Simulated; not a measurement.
Program: an electronic-structure code. Geometries: PBE0-D4/def2-TZVP. ΔE: electronic, gas phase. CCSD(T)/CBS adds triple-zeta CCSD(T) − MP2 to the extrapolated MP2 energy (def2 sets, frozen cores). This one scheme is used for every species, atoms too. Functionals use def2-TZVPP. HSE06 is defined as in plane-wave codes. Open shells (•) are unrestricted, without spin–orbit coupling. Spin–orbit coupling would lower the free atoms: a little for B, C, F; clearly for Ge. Bonds to Ge are less sure, by a few kJ/mol each and by 10 to 20 or more in all where they break to atoms, as the def2 sets lack core-valence functions. Scalar relativity is left out up to krypton. One conformer a species, not always the lowest.

Reaction (atomization): `FB[CH2][GeH3]` → B• + C• + F• + Ge• + 6 H•

```
   level  ΔE (kJ/mol)
HSE06-D4       3486.0
  r2SCAN       3507.2
 r2SCANh       3491.0
 r2SCAN0       3468.2
```

Problem. What does CCSD(T)/CBS give? (Estimate.)

Solution. The program gave: +3495.8 kJ/mol. The listed levels differ from it by -9.8, 11.4, -4.8, -27.6 kJ/mol.

Largest T1 diagnostic among the species: 0.014.

Leaving LDA and LC-ωPBE aside and taking each functional with its dispersion term where it has one, the values, not all of them listed here, spread over 100.0 kJ/mol, from BHLYP-D4 to B97M-V. LDA lies +440.9 kJ/mol from PBE without D4, its usual overbinding. In def2-TZVPP, CCSD(T) changes the Hartree–Fock value by +753.3 kJ/mol (the triples alone add +38.4 kJ/mol) and MP2 changes it by +786.1 kJ/mol; breaking electron pairs costs correlation energy, which Hartree–Fock lacks. The D4 term adds +26.6 kJ/mol with B3LYP and +13.8 kJ/mol with PBE0; it sums over pairs of atoms, weighted by their polarisabilities, and B3LYP, whose exchange is more repulsive, gets the larger term.

B3LYP here is the variant with VWN-RPA as its local correlation; programs differ in this.

For atomizations the MP2-based limit and the directly extrapolated one differ by several kJ/mol either way, and by 10 to 25 for some Ge, Se and Sn compounds, so smaller differences from it don't rank the levels.

Wall-clock times of runs on species here (10 atoms): LC-wPBE/def2-TZVPP single point, 3.4 s; BHLYP-D4/def2-TZVPP single point, 3.5 s; PBE0-D4/def2-TZVPP single point, 3.7 s; PBE0-D4/def2-TZVP relaxation, 51 s; CCSD(T)/def2-TZVPP single point, 1.8 min; PBE0-D4/def2-TZVP vibrational analysis, 2.4 min. They ran on 4 threads of virtual AMD Turin. The hosts were shared, and the program was a development build.
